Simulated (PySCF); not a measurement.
Match the calculated data to a structure.

All candidates are C4H10BNO.

* Triplet: lowest triplet excitation (Tamm–Dancoff): 4.47 eV [TDA B3LYP/def2-SVPD]
* UV, strongest line: among the 10 lowest singlet transitions: S4 at 6.78 eV (183 nm, f = 0.287) [TDDFT B3LYP/def2-SVPD]
* Valence photoelectron: vertical ionisation energy: 9.55 eV [ΔSCF B3LYP/def2-SVPD]
* 13C NMR: chemical shifts (computed TMS as zero) by class: 179.4 (1 C), 25.6 (1 C), 8.5 (2 C) ppm [GIAO HF/pcSseg-1]
* XPS: B1s 195.7, C1s 290.1 (×2), C1s 291.2, C1s 293.9, N1s 405.4, O1s 537.1 eV [ΔSCF SCAN, pcX-2 on the ionised atom, pcseg-1 elsewhere, spin-free X2C]
* Dipole: 3.39 D [B3LYP/def2-SVPD]
* NMR, other nuclei: isotropic shieldings of nuclei other than C and H, by class: 61 (1 B), 107 (1 N), -149 (1 O) ppm [GIAO HF/pcSseg-1]
* Rotational structure: rotational constants A, B, C: 4.625, 1.659, 1.249 GHz [PBE0-D3(BJ)/def2-SVP]

Electronic properties: PySCF, gas phase, density fitting. Levels stand in brackets. The structure is a single PBE0-D3(BJ)/def2-SVP conformer in the gas phase; no vibrational or solvent corrections. Each NMR value is the plain mean over a class of atoms that symmetry, rotation or inversion makes alike.

Task: Which candidate is it?
A. `CB(C)NC(C)=O`
B. `CB(C)N(C)C=O`
C. `C=CCOBNC`
D. `C=C(C)COBN`

Result: A. It is `CB(C)NC(C)=O`. Numbering: `[CH3:1][B:2]([CH3:3])[NH:4][C:5]([CH3:6])=[O:7]`. 4 carbons fall into 3 classes; from least to most shielded: amide carbonyl carbon [C5] (179.4 ppm), methyl carbon next to a carbonyl [C6] (25.6 ppm), sp3 carbon bound to boron [C1/C3] (8.5 ppm, 2 C, up to 3.0 ppm apart in this geometry). The other shieldings belong to: 61 ppm, three-coordinate boron [B2]; 107 ppm, amide nitrogen [N4]; -149 ppm, amide oxygen [O7]. The core levels belong to: B1s 195.7 eV, three-coordinate boron [B2]; C1s 290.1 eV, sp3 carbon bound to boron [C1/C3]; C1s 291.2 eV, methyl carbon next to a carbonyl [C6]; C1s 293.9 eV, amide carbonyl carbon [C5]; N1s 405.4 eV, amide nitrogen [N4]; O1s 537.1 eV, amide oxygen [O7]. One atom of each topological class was ionised and stands for its class. The first electron is taken from the HOMO, whose largest Löwdin shares are 0.64 on the amide oxygen, 0.09 on the methyl carbon next to a carbonyl, 0.09 on the amide carbonyl carbon and 0.06 on the amide nitrogen. By its constants the optimised geometry is an asymmetric top.

The others, at the same levels:
- `C=CCOBNC` fails: it has 4 carbon classes against 3; its computed 13C shifts are 147.9 (1 C), 122.3 (1 C), 65.1 (1 C), 26.0 (1 C) ppm, core binding energies are B1s 195.8, C1s 290.3, C1s 290.5, C1s 291.5, C1s 292.2, N1s 404.7, O1s 537.9 eV and vertical ionisation energy is 8.84 eV (against 9.55 eV).
- `C=C(C)COBN` fails: it has 4 carbon classes against 3; its computed 13C shifts are 154.1 (1 C), 117.1 (1 C), 61.7 (1 C), 19.8 (1 C) ppm, vertical ionisation energy is 9.21 eV (against 9.55 eV) and strongest line among the 10 lowest singlet transitions is S5 at 7.08 eV (175 nm, f = 0.141) (against S4 at 6.78 eV).
- `CB(C)N(C)C=O` fails: its computed 13C shifts are 173.3 (1 C), 25.7 (1 C), 6.9 (2 C) ppm, vertical ionisation energy is 9.86 eV (against 9.55 eV) and strongest line among the 10 lowest singlet transitions is S2 at 6.30 eV (197 nm, f = 0.247) (against S4 at 6.78 eV).

Each candidate is one conformer, not necessarily the lowest. Dipoles, sizes and rotational constants follow the conformer. The torsions of the flexible species, by atom-mapped SMILES:
- `[CH3:1][B:2]([CH3:3])[NH:4][C:5]([CH3:6])=[O:7]`: C1–B2–N4–C5 180°, B2–N4–C5–C6 180°
- `[CH2:1]=[CH:2][CH2:3][O:4][BH:5][NH:6][CH3:7]`: C1–C2–C3–O4 -127°, C2–C3–O4–B5 -99°, C3–O4–B5–N6 175°, O4–B5–N6–C7 -1°
- `[CH2:1]=[C:2]([CH3:3])[CH2:4][O:5][BH:6][NH2:7]`: C1–C2–C4–O5 -131°, C2–C4–O5–B6 179°, C4–O5–B6–N7 0°, H–N7–B6–O5 180°, H–N7–B6–O5 -1°
- `[CH3:1][B:2]([CH3:3])[N:4]([CH3:5])[CH:6]=[O:7]`: C1–B2–N4–C5 180°, B2–N4–C6–O7 180°

Timing: 11 timed runs behind this (inputs of 17 atoms) needed 11 s to 4.6 min of wall time each (median 2.4 min), on one thread of Arm Neoverse N1 or Intel Xeon Platinum 8259CL. For example: HF/pcSseg-1 NMR shielding (4 runs), 11 to 18 s each; PBE0-D3(BJ)/def2-SVP geometry optimisation, 81 s; TDDFT B3LYP/def2-SVPD (4 runs), 2.7 to 4.6 min each. This isn't a like-for-like benchmark. The hosts were shared with other jobs, which can slow a run.
